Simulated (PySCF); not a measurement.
Molecule: SMILES O=S1(=O)CCC[C@@H]1F, C4H7FO2S.

Bonds (- single, = double, # triple, : aromatic): O1=S2, S2=O3, S2-C4, C4-C5, C5-C6, C6-C7, C7-F8, C7-S2. C4 carries H9, H10; C5 carries H11, H12; C6 carries H13, H14; C7 carries H15. Stereochemistry as in O=S1(=O)CCC[C@@H]1F. H10, H12, H13 are cis to F8 on the ring; H9, H11, H14 are trans to F8 on the ring.

Frames of a GFN2-xTB Langevin trajectory at 600 K; GIAO PBE0/pcSseg-1 shieldings in PySCF 2.14, gas phase, non-relativistic; equivalent atoms averaged within each frame.

Scale: 17O (σref 336.08) against H2O; 33S (σref 503.73) vs CS2; 13C (σref 186.93), 1H (σref 31.72) vs TMS; 19F (σref 170.95) vs CFCl3 (reference shieldings calculated alike). The references are static minima.

**Question.** How do the shifts (ppm) fluctuate along the trajectory?

**Answer.** 
| time (fs) | O3 | O1 | S2 | C7 | C4 | C6 | C5 | F8 | H15 | H11 |
| --- | --- | --- | --- | --- | --- | --- | --- | --- | --- | --- |
| optimised geometry | 232.3 | 221.3 | 348 | 104.8 | 58.0 | 33.3 | 22.8 | -200.2 | 5.01 | 2.09 |
| 250 | 236.4 | 235.9 | 353 | 108.4 | 60.2 | 39.7 | 25.3 | -196.5 | 5.90 | 5.19 |
| 425 | 232.9 | 258.8 | 372 | 119.8 | 54.6 | 34.8 | 19.9 | -188.4 | 5.48 | 2.30 |
| 625 | 203.0 | 202.8 | 325 | 90.4 | 55.9 | 35.9 | 12.6 | -226.3 | 4.39 | 3.12 |
| 800 | 256.8 | 226.3 | 369 | 110.0 | 51.1 | 24.3 | 19.2 | -186.8 | 6.52 | 2.77 |
| 1000 | 257.0 | 242.2 | 385 | 111.1 | 56.7 | 29.7 | 32.0 | -168.2 | 6.96 | 2.33 |
| mean of frames | 237.2 | 233.2 | 361 | 107.9 | 55.7 | 32.9 | 21.8 | -193.2 | 5.85 | 3.14 |
| standard deviation | 22.2 | 20.7 | 23 | 10.8 | 3.3 | 6.0 | 7.3 | 21.2 | 0.99 | 1.19 |

5 frames give an uncertainty of the mean of about the standard deviation over 2.2 at best, since frames this close in time may not be independent; classical motion lacks zero-point vibration, and the reference would need the same averaging.

Cost: 6 timed runs behind this (PBE0/pcSseg-1 NMR shielding; inputs of 15 atoms) took 22 s of wall time each, on one thread of Intel Xeon Platinum 8488C (where recorded). Some hosts were shared with other jobs.
